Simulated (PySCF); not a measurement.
Molecule: Selenoformaldehyde (C=[Se], CH$_{2}$Se).

Mapped SMILES: `[CH2:1]=[Se:2]`. Hydrogens are named by the atom that carries them.

Geometry PBE0-D3(BJ)/def2-SVP throughout; GIAO in PySCF, gas phase, one conformer, non-relativistic; equivalent atoms averaged; basis pcSseg-2.

Q: How do the shifts δ (against TMS, Me2Se at the same level) depend on the functional? (ppm; last column core-seconds on shared hosts with different chips, so compare them loosely; the GGAs took longer than the global hybrids here, which isn't the general rule, and the cause wasn't traced)

A: 
| functional | kind | C1 | Se2 | H(C1) | core-s |
| --- | --- | --- | --- | --- | --- |
| HF | Hartree–Fock | 302.9 | 2770.4 | 12.62 | 2.2 |
| LDA | LDA | 311.0 | 3670.4 | 13.19 | 4.6 |
| PBE | GGA | 290.8 | 3272.2 | 12.88 | 5.3 |
| BLYP | GGA | 291.3 | 3269.5 | 12.82 | 5.2 |
| BP86 | GGA | 290.6 | 3264.3 | 12.86 | 4.9 |
| OPBE | GGA | 274.7 | 3060.5 | 12.79 | 5.2 |
| KT2 | GGA | 272.9 | 2924.8 | 12.52 | 5 |
| KT3 | GGA | 265.3 | 2838.9 | 12.44 | 5 |
| B97-D | GGA | 279.6 | 3140.3 | 12.71 | 5 |
| B3LYP | global hybrid | 297.2 | 3252.9 | 12.74 | 3.3 |
| PBE0 | global hybrid | 296.5 | 3225.2 | 12.77 | 3.5 |
| mPW1PW91 | global hybrid | 296.6 | 3222.6 | 12.76 | 3.6 |
| WP04 | global hybrid | 288.6 | 3093.2 | 12.21 | 3.7 |
| B97-2 | global hybrid | 287.3 | 3139.2 | 12.66 | 3.6 |
| BHandHLYP | global hybrid | 302.4 | 3137.8 | 12.64 | 3.7 |
| CAM-B3LYP | range-separated hybrid | 309.4 | 3463.0 | 12.83 | 5.3 |
| wB97X-D | range-separated hybrid | 300.7 | 3327.8 | 12.71 | 5 |
| LC-wPBE | range-separated hybrid | 317.4 | 3658.3 | 12.94 | 7.7 |

Q: Which nucleus moves most, in ppm?

A: Se2 (selenium bonded to C): from 2770.4 ppm with HF to 3670.4 ppm with LDA. The smallest spread is 0.99 ppm, at H(C1). Proton shifts span only some 12 ppm, so a few tenths of a ppm matter as much there as several ppm in carbon.

Relativistic effects, spin–orbit coupling among them, are left out; they matter for Se and for the light atoms bonded to it.

Hardware for the timed runs behind this: one thread of Arm Neoverse V1 or Arm Neoverse V2 (where recorded). Some machines were shared with other jobs.
